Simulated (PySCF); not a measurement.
Isomers of C3H8O2Si and their computed core-level spectra.

Theory: delta-SCF UKS SCAN, pcX-2 on the ionised atom, pcseg-1 elsewhere, spin-free X2C (PySCF). Geometries: GFN2-xTB; isolated species, one conformer each.

Line lists (1s up to Mg, 2p3/2 beyond; areas count atoms within a level, one atom standing for each set equivalent by bonding):
1. C 1s: 290.28 (area 1), 291.38 (area 1), 295.08 (area 1) eV; O 1s: 538.10 (area 1), 540.29 (area 1) eV; Si 2p3/2: 106.12 eV
2. C 1s: 290.93 (area 1), 292.42 (area 2) eV; O 1s: 538.00 eV; Si 2p3/2: 107.53 eV
3. C 1s: 290.03 (area 1), 290.05 (area 1), 290.57 (area 1) eV; O 1s: 538.64 eV; Si 2p3/2: 107.35 eV

Structures:
A. `C=C(C)[SiH](O)O`
B. `[SiH3]CCC(=O)O`
C. `C1CO[SiH2]OC1`

Task: Match each list to its structure.

Result: 
- 1 = B: no other candidate has these counts of sites. C 1s: 290.28 sp3 carbon bound to silicon, 291.38 sp3 carbon next to a carbonyl, 295.08 carboxylic acid carbon; O 1s: 538.10 acid carbonyl oxygen, 540.29 acid hydroxyl oxygen; Si 2p3/2: 106.12 SiH3 silicon.
- 2 = C: no other candidate has these counts of sites. C 1s: 290.93 ring CH2 carbon, 292.42 sp3 carbon bound to oxygen (×2); O 1s: 538.00 silyl ether oxygen (×2); Si 2p3/2: 107.53 oxygen-bound silicon.
- 3 = A: no other candidate has these counts of sites. C 1s: 290.03 fully substituted alkene carbon, 290.05 terminal =CH2 carbon, 290.57 allylic carbon; O 1s: 538.64 silanol oxygen (×2); Si 2p3/2: 107.35 oxygen-bound silicon.

The 2p values aren't plain energy differences: one relaxed spin-free 2p hole is combined with a matrix within the shell (ground-state 2p orbital-energy differences and spin–orbit coupling). 2p3/2, the mean of its two sublevels, lies a third of the splitting below the shell's mean and 2p1/2 two thirds above it; the statistical areas are 2:1.

Cost: 3 timed runs behind this (inputs of 14 atoms) took 44 to 72 s of wall time each, on one thread of Arm Neoverse V2 (where recorded). Some hosts were shared with other jobs.
